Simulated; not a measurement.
Reactions of `[OH][Ti]([F])([F])[F]`.

Program: an electronic-structure code. Geometries: PBE0-D4/def2-TZVP. ΔE: electronic, gas phase. CCSD(T)/CBS is the MP2 limit (def2-TZVPP, def2-QZVPP) plus CCSD(T) − MP2 in def2-TZVPP, frozen cores. This one scheme is used for every species. DFT in def2-TZVPP. For Se, Ti outer-core shells are correlated without core-valence functions, which leaves a few kJ/mol of doubt a bond. Scalar relativity is left out up to krypton. Each species was taken in one conformer, which may not be the lowest.

```json
{"reaction": "`[OH][Ti]([F])([F])[F]` + NH₃ → `[NH2][Ti]([F])([F])[F]` + H₂O", "CCSD(T)/CBS(def2) (kJ/mol)": "51"}
{"reaction": "`[OH][Ti]([F])([F])[F]` + H₂Se → `[OH][Ti]([F])([F])[SeH]` + H–F", "CCSD(T)/CBS(def2) (kJ/mol)": "?"}
{"reaction": "`[OH][Ti]([F])([F])[F]` + `OCC(F)(F)F` → `FC(F)(F)C[O][Ti]([F])([F])[F]` + H₂O", "CCSD(T)/CBS(def2) (kJ/mol)": "-10"}
{"reaction": "`[OH][Ti]([F])([F])[F]` + `C[Si](C)(N)O` → `[NH2][Ti]([F])([F])[F]` + `C[Si](C)(O)O`", "CCSD(T)/CBS(def2) (kJ/mol)": "7"}
```

Fill in the missing values. (Estimate.)

The program gave: `[OH][Ti]([F])([F])[F]` + H₂Se → `[OH][Ti]([F])([F])[SeH]` + H–F: +57.6 kJ/mol.

Largest T1 diagnostic: 0.024, for `[NH2][Ti]([F])([F])[F]`.

Wall times of runs on species here: PBE0-D4/def2-TZVP vibrational analysis (9 runs), 0.8 s to 3 min each. They ran on 2 to 4 threads of various AMD EPYC and Arm Neoverse processors (where recorded), plus one NVIDIA H100 GPU for one of the runs. Some shared hosts and GPUs; development build.
